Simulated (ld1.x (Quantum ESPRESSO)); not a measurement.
**PBE TM semilocal dataset for antimony, scalar-relativistic all-electron reference.**

```json
{
 "Element": "antimony (Sb)",
 "Generator": "ld1.x (Quantum ESPRESSO) 7.5",
 "Type": "norm-conserving Troullier–Martins (semilocal form)",
 "Functional": "PBE",
 "Relativity": "scalar-relativistic",
 "Frozen core": "[Ar] 3d10",
 "Valence charge": "23",
 "Reference configuration": "4s2 4p6 4d10 5s1.75 5p3.25",
 "Partial waves": "4p (bound): rc 0.90 bohr; 4d (bound): rc 1.30 bohr; 4s (bound): rc 1.10 bohr",
 "Local potential": "the s channel",
 "Core correction": "a·sin(br)/r model core, default radius (core density twice the valence density)"
}
```

Occupied shells without a wave of their own: 5p, 5s. They enter only through the test configuration that unscreens the potential, and ld1.x also counts them in the model core charge.

All-electron outer shells of the reference configuration (PBE, scalar-relativistic, ld1.x):

```csv
shell,level (eV),outermost node (bohr),outermost maximum (bohr)
3p,-750.77,0.13,0.29
3d,-516.24,–,0.24
4s,-149.21,0.39,0.73
4p,-102.16,0.39,0.76
4d,-33.86,0.38,0.84
5s,-13.04,0.95,1.90
5p,-4.98,1.04,2.32
```

Results:

```
Cutoffs needed           : 230 Ry and 300 Ry (the cutoffs (Ry, on a coarse ladder) from which the occupation-weighted sum of valence levels, in a spherical-Bessel basis at the reference potential, stays within 10 and 1 mRy of its value at 400 Ry)
Ghost test               : no extra level below or beside the all-electron valence levels (p, d, s tested); the semilocal form is local in each channel, so this says nothing of the separable form that plane-wave codes build from it (spherical-Bessel basis up to 400 Ry, 20 bohr box)
Largest excitation error : +407 meV (all-electron minus pseudo) for 4s2 4p6 4d9 5s2 5p3, out of 7 test configurations
```

The potential misses its own reference levels by up to 1.5 eV, so it is not fit for use. ld1.x takes every shell without a wave as core, so the model core holds the 5p, 5s electrons as well and exchange and correlation see them twice. This cancels in the reference configuration, but the file is broken for other ones, and its errors say nothing about a proper core correction.

Generation and tests took about 1.6 s on one core of a shared server CPU.
